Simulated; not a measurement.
The numbers below are computed, except where a source is named.
Q: These are the eigenvalues of the occupied orbitals of an atom or ion with whole-number occupations (hartree). Level of theory: scalar-relativistic Kohn-Sham, PBEsol, spin-unpolarised, spherical densities, finite nucleus; Fermi nuclear charge, rms radius of each element as measured or else 0.836 A^(1/3) + 0.57 fm (a radial shooting solver on a logarithmic mesh with Libxc functionals).

| orbital | eigenvalue |
|---|---|
| 1s | -4379.015 |
| 2s | -827.4761 |
| 2p | -686.5814 |
| 3s | -214.4804 |
| 3p | -175.4495 |
| 3d | -142.0075 |
| 4s | -59.70740 |
| 4p | -46.94536 |
| 4d | -34.25838 |
| 4f | -20.89014 |
| 5s | -18.13069 |
| 5p | -14.10311 |
| 5d | -9.85893 |
| 6s | -7.23229 |
| 6p | -5.95228 |

Which element is it, and in what charge state? The configuration may be excited.

A: Z = 93, neptunium, charge +11: Np11+ in [Hg] 6p2. The list shows which subshells hold electrons but not how many an open one holds; the 1s level, -4379 hartree, gives Z - s = 93.6 by -(Z - s)^2/2, which with screening and relativity narrows Z to a few neighbours, and the depths of the outer levels then fix element, charge and occupations together.

Cost: the calculation behind this took 0.24 s (wall time) on one thread (processor not recorded).
